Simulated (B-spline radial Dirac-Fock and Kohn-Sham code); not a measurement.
**Auger parameter of hassium: the M5 level and its strongest M5-NN line**

These are calculated numbers from an atomic code on a B-spline grid; the model is relaxed Dirac-Fock hole states (ΔSCF) with Breit and QED corrections and a finite nucleus. The modified Auger parameter α′ is the binding energy plus the kinetic energy of the Auger electron; it does not depend on the energy zero. For free ions it tends to fall with charge, since less charge screens the final holes.

```csv
species,configuration,binding 3d5/2 (eV),Auger line,kinetic (eV),α′ (eV)
Hs,[Rn] 5f14 6d6 7s2,5587.0,N5N5 J=4,2853.8,8440.8
Hs,[Rn] 5f14 6d7 7s1,5585.0,N5N5 J=4,2856.1,8441.1
Hs,[Rn] 5f14 6d6 7s1 7p1,5589.0,N5N5 J=4,2851.9,8440.9
Hs⁺,[Rn] 5f14 6d5 7s2,5598.1,N5N5 J=4,2841.1,8439.2
Hs²⁺,[Rn] 5f14 6d5 7s1,5608.0,N5N5 J=4,2830.2,8438.2
Hs³⁺,[Rn] 5f14 6d4 7s1,5621.4,N5N5 J=4,2815.7,8437.0
Hs⁴⁺,[Rn] 5f14 6d4,5632.9,N5N5 J=4,2803.3,8436.2
Hs⁵⁺,[Rn] 5f14 6d3,5648.1,N5N5 J=4,2787.3,8435.4
Hs⁶⁺,[Rn] 5f14 6d2,5664.1,N5N5 J=4,2770.6,8434.7
Hs⁷⁺,[Rn] 5f14 6d1,5680.9,N5N5 J=4,2753.2,8434.1
```

Run times: 3 of the runs behind this needed 46 to 73 s of wall time each, on one thread of various AMD EPYC, Arm Neoverse and Intel Xeon processors. The hosts were shared, so the times are rough.
